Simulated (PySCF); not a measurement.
The aim was a calculation of H₂N, charge -1, singlet, at a GFN2-xTB geometry (a state made from the parent by changing its charge) (in this run its highest filled SCF level lies above zero, so its values depend strongly on the basis, on diffuse functions most of all) with PySCF with R2SCAN/cc-pVTZ.

Here is a job for PySCF.
```python
from pyscf import gto, scf, dft

mol = gto.Mole()
mol.atom = '''
    N     0.00830871    0.14420838    0.03600876
    H    -0.83900747   -0.45692595   -0.13059056
    H     0.78084648   -0.55253269   -0.12147079
'''
mol.basis = 'cc-pvtz'
mol.charge = -1
mol.verbose = 4
mol.build()

mf = dft.RKS(mol)
mf.xc = 'r2scan'
mf.max_cycle = 2
mf.kernel()
mf.analyze()
```

Output, abridged:

```
atomic radii adjust function: <function treutler_atomic_radii_adjust>
small_rho_cutoff = 0
Set gradient conv threshold to 3.16228e-05
Initial guess from minao.
tot grids = 33520
init E= -55.7118774918264
  HOMO = -0.261049385575225  LUMO = 0.0323059153646703  gap/eV = 7.98260
cycle= 1 E= -55.7049833128781  delta_E= 0.00689  |g|= 0.768  |ddm|= 1.01
  HOMO = 0.352312848409115  LUMO = 0.369177789810534  gap/eV = 0.45892
cycle= 2 E= -55.3510119222067  delta_E= 0.354  |g|= 1.37  |ddm|= 3.25
SCF not converged.
SCF energy = -55.3510119222067
**** SCF Summaries ****
Total Energy =                         -55.351011922206702
Nuclear Repulsion Energy =               7.367251210701598
One-electron Energy =                  -88.531747067223861
Two-electron Energy =                   25.813483934315563
Two-electron Coulomb Energy =           33.058747475992455
DFT Exchange-Correlation Energy =       -7.245263541676890
HOMO-LUMO gap [eV] =                     0.458918430678693
**** MO energy ****
MO #1   energy= -13.2022820853795  occ= 2
MO #2   energy= -0.204490442494098 occ= 2
MO #3   energy= 0.0780226997968239 occ= 2
MO #4   energy= 0.267828865696433  occ= 2
MO #5   energy= 0.352312848409115  occ= 2
MO #6   energy= 0.369177789810534  occ= 0
MO #7   energy= 0.449103399650737  occ= 0
MO #8   energy= 0.69635570752046   occ= 0
MO #9   energy= 0.776198154990041  occ= 0
MO #10  energy= 0.889285954155609  occ= 0
MO #11  energy= 0.977135055353046  occ= 0
MO #12  energy= 0.981536713889706  occ= 0
MO #13  energy= 0.988202120385725  occ= 0
 ** Mulliken pop on meta-lowdin orthogonal AOs  **
 ** Mulliken pop  **
 ** Mulliken atomic charges  **
charge of    0N =     -0.29153
charge of    1H =     -0.35424
charge of    2H =     -0.35424

WARN: System has nonzero charge -1; the dipole moment is origin-dependent.
Location of origin: [0. 0. 0.]

Dipole moment(X, Y, Z, Debye):  0.18482,  3.20777,  0.80101
```

**Question.** Why isn't this the intended calculation, and what should change?

**Answer.** max_cycle is too small for the SCF. The run doesn't converge: `SCF not converged.`. Mend: leave the default of 50.
```diff
 mf.xc = 'r2scan'
-mf.max_cycle = 2
 mf.kernel()
```
The mended run converges to -55.85577 Eh.
